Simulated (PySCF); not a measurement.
**Assignment exercise: C$_{6}$H$_{5}$Cl$_{2}$In**

Geometry:
```tsv
atom	x (Å)	y (Å)	z (Å)
In1	1.462	2.340	0.114
Cl2	3.790	2.434	0.371
Cl3	0.578	4.509	0.048
C4	0.327	0.540	0.010
C5	0.030	-0.156	1.189
C6	-0.705	-1.340	1.141
C7	-1.142	-1.841	-0.084
C8	-0.850	-1.154	-1.261
C9	-0.122	0.036	-1.217
H10	0.366	0.216	2.162
H11	-0.935	-1.872	2.067
H12	-1.715	-2.770	-0.121
H13	-1.192	-1.544	-2.223
H14	0.089	0.558	-2.154
```

Method: geometry from PBE0-D3(BJ)/def2-SVP, NMR shieldings at KT2/pcSseg-1 (def2-TZVP on In)/GIAO, in PySCF 2.14.0 with density-fitted response routines (one averaged value for each set of equivalent atoms, single conformer, in vacuum, scalar relativity only through the core potential).

δ = σ(ref) − σ, references computed at the same level: TMS for ¹³C (183.22 ppm) and ¹H (31.18 ppm).

Task: Assign these signals to the numbered atoms. ¹³C{¹H} NMR (computed): δ 141.0, 129.6, 126.3, 125.9.

Result: 
141.0 → C4, carbon bonded to 2 C, In
129.6 → C5/C9, carbon bonded to 2 C, H
126.3 → C7, carbon bonded to 2 C, H
125.9 → C6/C8, carbon bonded to 2 C, H

C7 and C6/C8 lie closer than the usual error of such a calculation, so a measured spectrum could show them in the other order.

Task: Assign these signals to the numbered atoms. ¹H NMR (300 MHz, computed): δ 7.29 (m, 1H), 7.25 (m, 2H), 7.11 (m, 2H).

Result: 
7.29 → H12, hydrogen on a carbon bonded to 2 C
7.25 → H11/H13, hydrogen on a carbon bonded to 2 C
7.11 → H10/H14, hydrogen on a carbon bonded to 2 C

H12 and H11/H13 lie closer than the usual error of such a calculation, so a measured spectrum could show them in the other order.

In is described by an effective core potential, so it has no shielding of its own here; spin–orbit effects on the atoms bonded to it, which can be large, are absent, and the values of these neighbours are rough. Shifts are as computed, not scaled to solution data. Of 1309 compounds with measured shifts, 239 miss one by over three times the rms of a fit or turn the order of signals round; such compounds aren't used in these exercises. Multiplicities follow the n + 1 count of equivalent neighbours, as no J values were calculated; m marks all less simple cases, F and P coupling included.

The KT2/pcSseg-1 In:def2-TZVP NMR shielding run behind this (14 atoms in its input) took 47 s on one thread of Arm Neoverse V2, with a peak memory of 1.1 GiB. The host was shared with other jobs.
